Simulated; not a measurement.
Ideal-gas functions of CH$_{5}$FSiSn (`F[CH]1[SiH2][SnH2]1`) at 800 K and 1 bar, from a frequency run at PBE0-D4/def2-TZVP.

Molar mass 182.85 g/mol, point group C1 (symmetry number 1), electronic degeneracy 1, moments of inertia 111.139, 256.336, 342.771 u Å². Harmonic wavenumbers (cm⁻¹, unscaled): 167, 216, 290, 318, 337, 389, 466, 523, 587, 661, 679, 716, 891, 908, 1108, 1317, 1948, 1966, 2205, 2248, 3075.

Use S(trans) = R[1.5 ln M + 2.5 ln T − 1.1517]; rotational temperatures θ = 24.2544 K / I; S(rot) = R[ln(√π/σ · √(T³/θAθBθC)) + 1.5]; for each mode x = 1.438777 ν̃/T, S = R[x/(eˣ − 1) − ln(1 − e⁻ˣ)] and H = RT x/(eˣ − 1); 1 cm⁻¹ = 0.0119627 kJ/mol; R = 8.31446 J/(mol·K).

Q: By hand: the entropy, in J/(mol·K).

A: Translation 194.3. Rotation: θ = 0.2182, 0.0946, 0.0708 K, giving 127.7. Vibration, mode by mode: 18.35, 16.23, 13.82, 13.07, 12.60, 11.45, 10.02, 9.12, 8.24, 7.35, 7.15, 6.76, 5.23, 5.10, 3.83, 2.85, 1.16, 1.13, 0.80, 0.75, 0.22, in all 155.2. Electronic 0.0. Sum 477.2 J/(mol·K).

Q: By hand: H − E and G − E in kJ/mol, counted from the electronic energy.

A: Zero-point energy ½ × 21015 × 0.0119627 = 125.7; thermal vibration 64.3; translation, rotation and pV give 4 RT = 26.6. H − E = 216.6 kJ/mol, and G − E = 216.6 − 800 × 477.2/1000 = -165.2 kJ/mol.

Vibration gives 33 % of the entropy. The sum counts one conformer and one mirror image; others add a mixing term.

Wall-clock times of runs on this molecule (9 atoms): PBE0-D4/def2-TZVP relaxation, 17 s; PBE0-D4/def2-TZVP vibrational analysis, 96 s. They ran on 4 threads of Arm Neoverse V2. The hosts were shared, so the times are rough. The program was a development build.
